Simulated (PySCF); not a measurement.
Choosing a molecule for a target property.

Species are written as SMILES; each is one conformer at its optimised geometry, gas phase, non-relativistic unless stated; the electronic structure was computed with PySCF and density fitting.

The conformers computed, where there is a choice (atom-mapped SMILES and torsion angles):
- `[CH2:1]=[CH:2][CH2:3][CH2:4][C@@H:5]([C:6]#[N:7])[O:8][SiH3:9]`: C1–C2–C3–C4 -120°, C2–C3–C4–C5 -179°, C3–C4–C5–C6 61°, C4–C5–O8–Si9 170°
- `[CH2:1]=[N:2][C:3](=[O:4])/[CH:5]=[CH:6]\[SiH:7]([CH3:8])[CH3:9]`: C1–N2–C3–O4 86°, N2–C3–C5–C6 -177°, C5–C6–Si7–C8 -172°
- `[CH3:1][O:2][CH2:3][SiH2:4][n:5]1[cH:6][cH:7][cH:8][cH:9]1`: C1–O2–C3–Si4 -70°, O2–C3–Si4–N5 -165°, C3–Si4–N5–C6 -10°
- `[CH3:1][CH2:2][C@H:3]([F:4])[c:5]1[cH:6][c+:7]1[CH3:8]`: C1–C2–C3–F4 -171°, C2–C3–C5–C6 -58°
- `[CH3:1][S:2][c:3]1[cH:4][n:5][n:6][c:7]([CH3:8])[cH:9]1`: C1–S2–C3–C4 1°

Question: Wanted: smallest rotational constant above 0.6 GHz (GFN2-xTB) and dipole moment below 1.6 D (PBE0/pcSseg-1), at GFN2-xTB geometries. Which candidate meets both?
A. `C=NC` (C2H5N)
B. `C=CCC[C@@H](C#N)O[SiH3]` (C6H11NOSi)
C. `COC[SiH2]N1C=CC=C1` (C6H11NOSi)
D. `C=NC(=O)/C=C\[SiH](C)C` (C6H11NOSi)

Answer: A. Computed values:
```
                            species  smallest rotational constant  dipole moment
C=CCC[C@@H](C#N)O[SiH3] (C6H11NOSi)                     0.502 GHz         3.04 D
     COC[SiH2]N1C=CC=C1 (C6H11NOSi)                     0.575 GHz         1.75 D
 C=NC(=O)/C=C\[SiH](C)C (C6H11NOSi)                     0.646 GHz         3.65 D
                       C=NC (C2H5N)                     9.508 GHz         1.48 D
```

Question: Wanted: HOMO energy between -7 eV and -6.4 eV (PBE0/pcSseg-1) and HOMO–LUMO gap below 6.8 eV (PBE0/pcSseg-1), at GFN2-xTB geometries. Which candidate meets both?
A. `COC[SiH2]n1cccc1`
B. `C=NC(=O)/C=C\[SiH](C)C`
C. `C=CCC[C@@H](C#N)O[SiH3]`
D. `C[c+]1c([C@H](CC)F)c1`
E. `CSc1cc(C)nnc1`

Answer: E. Computed values:
```csv
species,HOMO energy,HOMO–LUMO gap
C[c+]1c([C@H](CC)F)c1,-13.73 eV,7.05 eV
C=CCC[C@@H](C#N)O[SiH3],-7.75 eV,7.51 eV
C=NC(=O)/C=C\[SiH](C)C,-7.49 eV,5.82 eV
CSc1cc(C)nnc1,-6.50 eV,5.22 eV
COC[SiH2]n1cccc1,-6.25 eV,6.60 eV
```

Cost: 6 timed runs behind this (PBE0/pcSseg-1 NMR shielding; inputs of 8 to 20 atoms) needed 3.6 s to 1.9 min of wall time each (median 62 s), on one thread of various Arm Neoverse and Intel Xeon processors (where recorded). Some hosts were shared, so the times are rough.
